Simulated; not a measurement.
Cn, 112 electrons, occupied as [Rn] 5f14 6d10 7s2 (a chosen configuration; the ground configuration is not known).

All-electron calculation, non-relativistic Kohn-Sham, exchange-only PBE, spin-polarised, spherical densities, point nucleus; relativity is left out, which matters for an element this heavy. Program: a radial shooting solver on a logarithmic mesh with Libxc functionals.

Energy parts (hartree):
| part | energy |
|---|---|
| total | -40935.6381 |
| kinetic | 40935.6381 |
| electron-nucleus | -97044.0356 |
| Hartree | 15765.8567 |
| exchange | -593.0972 |

Orbitals (lengths in bohr, moments of r in powers of bohr; <r^-3> diverges for s and p1/2):
| orbital | occ. | eigenvalue (hartree) | <1/r> | <r> | <r^-3> | <r^4> |
|---|---|---|---|---|---|---|
| 1s | 2 | -5554.221 | 111.4 | 0.01348 | - | 1.482e-07 |
| 2s | 2 | -1002.707 | 26.64 | 0.05603 | - | 0.00002247 |
| 2p | 6 | -976.3813 | 26.70 | 0.04714 | 51970 | 0.00001377 |
| 3s | 2 | -270.0278 | 10.68 | 0.1374 | - | 0.0006802 |
| 3p | 6 | -256.5768 | 10.65 | 0.1297 | 12260 | 0.0005786 |
| 3d | 10 | -231.4239 | 10.63 | 0.1116 | 2279 | 0.0003547 |
| 4s | 2 | -76.01978 | 5.026 | 0.2836 | - | 0.01143 |
| 4p | 6 | -69.38468 | 4.961 | 0.2805 | 3478 | 0.01130 |
| 4d | 10 | -56.90462 | 4.839 | 0.2714 | 608.9 | 0.01065 |
| 4f | 14 | -39.30760 | 4.663 | 0.2498 | 173.0 | 0.008530 |
| 5s | 2 | -18.44892 | 2.483 | 0.5541 | - | 0.1617 |
| 5p | 6 | -15.54168 | 2.402 | 0.5669 | 980.1 | 0.1812 |
| 5d | 10 | -10.25331 | 2.228 | 0.5976 | 153.8 | 0.2367 |
| 5f | 14 | -3.48047 | 1.896 | 0.6800 | 33.11 | 0.4673 |
| 6s | 2 | -2.84998 | 1.122 | 1.164 | - | 3.219 |
| 6p | 6 | -1.89226 | 1.026 | 1.264 | 188.2 | 4.684 |
| 6d | 10 | -0.41533 | 0.7744 | 1.671 | 18.15 | 18.57 |
| 7s | 2 | -0.15521 | 0.3573 | 3.497 | - | 336.7 |

The highest occupied level is 7s at -4.223 eV. The density falls to 0.001 e/bohr^3 at r = 4.80 bohr. Virial ratio -V/T = 2.00000. Summed over all electrons, <r^2> = 91.66 bohr^2, which gives a Langevin (diamagnetic) susceptibility term of -72.6 x 10^-6 cm^3/mol.

Timing: the run behind this took 0.35 s of wall time on one thread (processor not recorded).
